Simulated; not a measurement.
Species: Th LXXXVII. Configuration: [He] 2s2 (the NIST ground configuration).

All-electron calculation, scalar-relativistic Kohn-Sham, PBEsol, spin-polarised, spherical densities, finite nucleus; Fermi nuclear charge, rms radius 5.7848 fm. Program: a radial shooting solver on a logarithmic mesh with Libxc functionals.

Energy parts (hartree):
| part | energy |
|---|---|
| total | -11429.3156 |
| kinetic | 14866.0540 |
| electron-nucleus | -26467.5998 |
| Hartree | 258.7292 |
| exchange-correlation | -86.4989 |

Orbitals (lengths in bohr, moments of r in powers of bohr; r(90%) holds 90 % of the orbital's charge):
orbital  occ.  eigenvalue (hartree)       <r^4>  r(90%)      <r^2>  <1/r>
1s          2             -4473.206   2.162e-07  0.0260  0.0002765  118.2
2s          2             -1124.525  0.00002582  0.0888   0.003877  28.94
2p          0             -1008.832  0.00002152  0.0849   0.003327  24.48
3s          0             -477.1233   0.0006333   0.196    0.02080  11.96

The highest occupied level is 2s at -30600 eV. The density falls to 0.001 e/bohr^3 at r = 0.23 bohr. For comparison, the ionisation energy in NIST's Atomic Spectra Database is 30680 eV (theoretical). In exact Kohn-Sham theory the highest level is minus the ionisation energy, but local and semilocal functionals leave it too shallow, through self-interaction and a potential that decays too fast; potentials with the right tail come closer. Summed over all electrons, <r^2> = 0.008306 bohr^2, which gives a Langevin (diamagnetic) susceptibility term of -0.00658 x 10^-6 cm^3/mol.

Beside tabulated values, note that scalar-relativistic runs lack spin-orbit coupling.

Timing: the calculation behind this took 0.05 s on one thread (processor not recorded).
